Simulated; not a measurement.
Question: The lawrencium ion Lr5+, 98 electrons, occupied as [Hg] 5f(5/2: 6, 7/2: 7) 6p(1/2: 1, 3/2: 4) (not the ground configuration). All-electron calculation, Dirac Kohn-Sham, relativistic LDA (MacDonald-Vosko exchange, VWN5 correlation), spin-unpolarised, spherical densities, finite nucleus; Fermi nuclear charge, rms radius 5.95 fm (estimated from 0.836 A^(1/3) + 0.57 fm). Program: a radial shooting solver on a logarithmic mesh with Libxc functionals.

Spin-orbit splittings of the eigenvalues, e(l+1/2) - e(l-1/2), with zeta = 2 splitting/(2l+1) and mean radii in bohr:

shell  occ.  splitting (eV)  zeta (eV)  <r> j=l-1/2  <r> j=l+1/2
2p        6            6708       4472      0.03757      0.04935
3p        6               ?          ?       0.1154       0.1365
3d       10           300.9      120.4       0.1168       0.1227
4p        6           438.8      292.6       0.2630       0.3027
4d       10           77.00      30.80       0.2952       0.3064
4f       14           21.87      6.249       0.2874       0.2927
5p        6           117.5      78.36       0.5509       0.6334
5d       10           17.38      6.953       0.6855       0.7130
5f       13           2.867     0.8193       0.9259       0.9498
6p        5           20.78      13.85        1.256        1.475

Estimate the 3p splitting.

Answer: 1593 eV (zeta = 1062 eV).

Run time: the run behind this took 0.28 s of wall time on one thread (processor not recorded).
